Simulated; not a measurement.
Ligand exchange: C2H5ClZn + GaH2(NH2) → C2H7NZn + GaH2Cl

Species: C2H5ClZn `C[CH2][Zn][Cl]`, singlet; GaH2(NH2), singlet; C2H7NZn `C[CH2][Zn][NH2]`, singlet; GaH2Cl `[Cl][GaH2]`, singlet. The partners trade Cl for NH2: Zn–Cl and Ga–NH2 bonds give way to Zn–NH2 and Ga–Cl.

Shapes, held fixed at every level: PBE0-D4/def2-TZVP. Programs: an electronic-structure code. The zero-point and thermal change to 298 K, harmonic and unscaled (PBE0-D4/def2-TZVP), is -2.3 kJ/mol.

```json
{"level": "HF/def2-SVP", "kind": "Hartree–Fock", "ΔH(298 K) (kJ/mol)": "+64.6", "core time (sum over the molecules)": "–"}
{"level": "HF/def2-TZVPP", "kind": "Hartree–Fock", "ΔH(298 K) (kJ/mol)": "+62.3", "core time (sum over the molecules)": "–"}
{"level": "SPW92/def2-TZVPP", "kind": "LDA", "ΔH(298 K) (kJ/mol)": "+49.4", "core time (sum over the molecules)": "12 s"}
{"level": "PBE-D4/def2-TZVPP", "kind": "GGA", "ΔH(298 K) (kJ/mol)": "+47.1", "core time (sum over the molecules)": "23 s"}
{"level": "r2SCAN-D4/def2-TZVPP", "kind": "meta-GGA", "ΔH(298 K) (kJ/mol)": "+50.7", "core time (sum over the molecules)": "47 s"}
{"level": "BHLYP-D4/def2-TZVPP", "kind": "global hybrid", "ΔH(298 K) (kJ/mol)": "+55.4", "core time (sum over the molecules)": "29 s"}
{"level": "PBE0-D4/def2-TZVPP", "kind": "global hybrid", "ΔH(298 K) (kJ/mol)": "+51.0", "core time (sum over the molecules)": "28 s"}
{"level": "wB97M-V/def2-TZVPP", "kind": "range-separated hybrid", "ΔH(298 K) (kJ/mol)": "+50.7", "core time (sum over the molecules)": "1.7 min"}
```

wB97M-V/def2-TZVPP gives ΔH(298 K) = +50.7 kJ/mol; the levels span +47.1 to +64.6. The median of the levels is +50.9. No measured value is set beside it here. Relativity is left out for Ga, Zn. Core time is wall time times threads, on shared x86 and Arm servers, and rough.

Cost: 36 timed runs behind this (inputs of 4 to 11 atoms) needed 0.25 s to 3.3 min of wall time each (median 2.3 s), on 4 threads of various AMD EPYC and Arm Neoverse processors. Of these: PBE-D4/def2-TZVPP single point (4 runs), 0.4 to 2.9 s each; BHLYP-D4/def2-TZVPP single point (4 runs), 0.45 to 3.7 s each; r2SCAN-D4/def2-TZVPP single point (4 runs), 0.7 to 6 s each; PBE0-D4/def2-TZVP vibrational analysis (4 runs), 6 s to 2.7 min each. Each time covers all that its run computed. The hosts were shared, so the times are rough. The program was a development build.
